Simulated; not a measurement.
Values are calculated unless marked as measured or tabulated.
The cadmium ion Cd3+, configuration [Kr] 4d9. Code: a radial shooting solver on a logarithmic mesh with Libxc functionals. Model: scalar-relativistic Kohn-Sham, exchange-only PBE, spin-polarised, spherical densities, finite nucleus; open shells are filled with parallel spins first (spin-orbit coupling, left out, can overturn this in heavy ions); Fermi nuclear charge, rms radius 4.6087 fm.

Normalised radial functions P(r) = r R(r), r in bohr:

r	4s up	4p up	4d down
0.001773	0.0813	0.0023	0.0000
0.002309	0.1013	0.0037	0.0000
0.003006	0.1251	0.0059	0.0000
0.003883	0.1518	0.0093	0.0001
0.005056	0.1825	0.0147	0.0002
0.006584	0.2148	0.0234	0.0003
0.008573	0.2457	0.0368	0.0007
0.01116	0.2697	0.0571	0.0014
0.01454	0.2786	0.0872	0.0029
0.01893	0.2611	0.1302	0.0060
0.02465	0.2043	0.1881	0.0119
0.03209	0.0977	0.2601	0.0232
0.04146	-0.0539	0.3358	0.0431
0.05398	-0.2395	0.4010	0.0784
0.07029	-0.4018	0.4193	0.1356
0.09153	-0.4567	0.3455	0.2198
0.1192	-0.3194	0.1449	0.3275
0.1552	0.0263	-0.1684	0.4375
0.2021	0.4542	-0.4921	0.5033
0.2631	0.6979	-0.6425	0.4595
0.3426	0.5025	-0.4497	0.2525
0.4426	-0.1105	0.0691	-0.0992
0.5763	-0.8475	0.7163	-0.5259
0.7504	-1.2408	1.1309	-0.8640
0.9771	-1.1051	1.1116	-0.9814
1.272	-0.6697	0.7721	-0.8669
1.657	-0.2786	0.3871	-0.6190
2.157	-0.0762	0.1360	-0.3564
2.809	-0.0126	0.0313	-0.1589
3.658	-0.0011	0.0042	-0.0502

4s up: eigenvalue -140.52 eV, 3 radial nodes at r = 0.0381, 0.153, 0.426 bohr, <r> = 0.876 bohr, 90 % of the charge inside 1.27 bohr. 4p up: eigenvalue -101.36 eV, 2 radial nodes at r = 0.136, 0.430 bohr, <r> = 0.952 bohr, 90 % of the charge inside 1.40 bohr. 4d down: eigenvalue -44.091 eV, 1 radial node at r = 0.415 bohr, <r> = 1.21 bohr, 90 % of the charge inside 1.88 bohr.

The run behind this took 0.15 s of wall time on one thread (processor not recorded).
